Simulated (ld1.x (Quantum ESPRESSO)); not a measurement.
Logarithmic derivatives: terbium, RRKJ

- Element: Tb
- Generator: ld1.x (Quantum ESPRESSO) 7.5
- Type: norm-conserving RRKJ (Kleinman–Bylander form)
- Functional: LDA (PZ)
- Relativity: scalar-relativistic
- Frozen core: [Kr] 4d10
- Valence charge: 19
- Reference configuration: 4f9 5s2 5p6 5d0 6s0 6p0 (charge +2)
- Partial waves: 5s (bound): rc 1.95 bohr; 5p (bound): rc 3.16 bohr; 4f (bound): rc 1.30 bohr; 5d (bound, empty): rc 1.90 bohr
- Local potential: the d channel
- Core correction: a·sin(br)/r model core inside 1.00 bohr

The phase is arctan(r·u′/u) with u = r·R(r), unwrapped; energies in Ry, scanned from -7 to 5 Ry. A pole is an energy at which the radial function vanishes at the test radius. The pseudo phase is shifted by a multiple of π to meet the all-electron one at the reference energy, and phase errors are pseudo minus all-electron; the curves can meet again beyond the range given. Levels narrower than the energy grid can be missing from the lists of poles.

```json
{"channel": "s", "radius (bohr)": "3.47", "reference energy (Ry)": "-4.53", "poles, all-electron": "-4.52, 0.13", "poles, pseudo": "-4.52, 0.44", "unbroken range about the reference energy with phases within 0.05 rad": "below -1.6", "phase error 1 Ry above the reference energy (rad)": "+0.001"}
{"channel": "p", "radius (bohr)": "3.47", "reference energy (Ry)": "-2.86", "poles, all-electron": "-2.82, 1.11", "poles, pseudo": "-2.82, 0.55, 4.68", "unbroken range about the reference energy with phases within 0.05 rad": "below -1.1", "phase error 1 Ry above the reference energy (rad)": "-0.002"}
{"channel": "d", "radius (bohr)": "3.47", "reference energy (Ry)": "-1.01", "poles, all-electron": "-0.69, 2.94", "poles, pseudo": "-0.69, 2.88", "unbroken range about the reference energy with phases within 0.05 rad": "below 4.8", "phase error 1 Ry above the reference energy (rad)": "-0.001"}
{"channel": "f", "radius (bohr)": "3.47", "reference energy (Ry)": "-1.26", "poles, all-electron": "-1.24, 1.51", "poles, pseudo": "-1.24, 1.67", "unbroken range about the reference energy with phases within 0.05 rad": "below 0.0", "phase error 1 Ry above the reference energy (rad)": "+0.015"}
```

Note: ghost state, extra bound levels that the all-electron valence spectrum of the same l lacks: s at -997.0 eV. A true bound ghost makes a file unfit for plane-wave use.

Phases in the p channel:

```
E (Ry)  all-electron  pseudo
 -7.00         1.450   1.450
 -6.48         1.444   1.444
 -5.96         1.437   1.437
 -5.44         1.428   1.428
 -4.92         1.418   1.418
 -4.40         1.404   1.404
 -3.88         1.385   1.385
 -3.36         1.349   1.349
 -2.84        -1.502  -1.502
 -2.32        -1.795  -1.796
 -1.80        -1.875  -1.877
 -1.28        -2.029  -2.046
 -0.76        -2.613  -2.835
 -0.24        -4.137  -4.343
  0.28        -4.536  -4.641
  0.80        -4.665  -4.767
  1.32        -4.738  -4.892
  1.84        -4.799  -5.196
  2.36        -4.871  -6.992
  2.88        -5.000  -7.608
  3.40        -5.444  -7.739
  3.92        -7.128  -7.800
  4.44        -7.591  -7.839
  4.96        -7.716  -7.870
```

Time and hardware: the calculation behind this took 6.1 s on one thread (processor not recorded).
